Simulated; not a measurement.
Cm+, configuration [Rn] 5f7 7s2.

Method: Dirac Kohn-Sham, PBE, spin-unpolarised, spherical densities, finite nucleus; open shells are shared between the two j in proportion to 2j + 1; Fermi nuclear charge, rms radius 5.8153 fm; computed with a radial shooting solver on a logarithmic mesh with Libxc functionals.

Energy parts (eV):
| part | energy |
|---|---|
| total | -852781.81 |
| kinetic | 1068319.57 |
| electron-nucleus | -2222128.77 |
| Hartree | 315119.22 |
| exchange-correlation | -14091.84 |

Orbitals (lengths in bohr, moments of r in powers of bohr; r(max) is where P^2 peaks; r(90%) holds 90 % of the orbital's charge):
orbital  occ.  eigenvalue (eV)      <r>  r(90%)   <1/r>    r(max)
1s1/2       2        -128369.6  0.01281  0.0238   132.4  0.007512
2s1/2       2        -24380.26  0.05290  0.0840   33.81   0.04546
2p1/2       2        -23574.63  0.04254  0.0724   33.83   0.03201
2p3/2       4        -18835.62  0.05333  0.0868   23.94   0.04148
3s1/2       2        -6246.889   0.1380   0.204   12.25    0.1286
3p1/2       2        -5872.667   0.1292   0.196   12.17    0.1186
3p3/2       4        -4768.574   0.1486   0.223   9.547    0.1373
3d3/2       4        -4173.374   0.1278   0.199   9.451    0.1053
3d5/2       6        -3954.889   0.1334   0.206   8.946    0.1102
4s1/2       2        -1639.271   0.2987   0.428   5.255    0.2856
4p1/2       2        -1466.990   0.2961   0.429   5.149    0.2810
4p3/2       4        -1172.972   0.3337   0.482   4.251    0.3167
4d3/2       4        -898.4501   0.3287   0.486   4.075    0.3038
4d5/2       6        -845.1653   0.3397   0.502   3.898    0.3138
4f5/2       6        -483.7308   0.3250   0.501   3.647    0.2643
4f7/2       8        -469.3438   0.3303   0.509   3.581    0.2686
5s1/2       2        -379.2551   0.6142   0.866   2.363    0.5866
5p1/2       2        -309.9382   0.6352   0.903   2.253    0.6006
5p3/2       4        -236.7482   0.7148    1.02   1.914    0.6731
5d3/2       4        -134.7532   0.7896    1.15   1.695    0.7190
5d5/2       6        -123.8161   0.8172    1.19   1.626    0.7422
5f5/2       3         -15.1906    1.203    1.92   1.110    0.9099
5f7/2       4         -13.7850    1.240    1.99   1.078    0.9280
6s1/2       2         -63.3773    1.347    1.91  0.9962     1.235
6p1/2       2         -42.7873    1.497    2.15  0.8857     1.339
6p3/2       4         -30.8113    1.743    2.52  0.7409     1.539
7s1/2       2         -10.4944    3.483    5.01  0.3608     3.082

The highest occupied level is 7s1/2 at -10.494 eV. Summed over all electrons, <r^2> = 78.60 bohr^2, which gives a Langevin (diamagnetic) susceptibility term of -62.2 x 10^-6 cm^3/mol.

The calculation behind this took 0.24 s of wall time on one thread (processor not recorded).
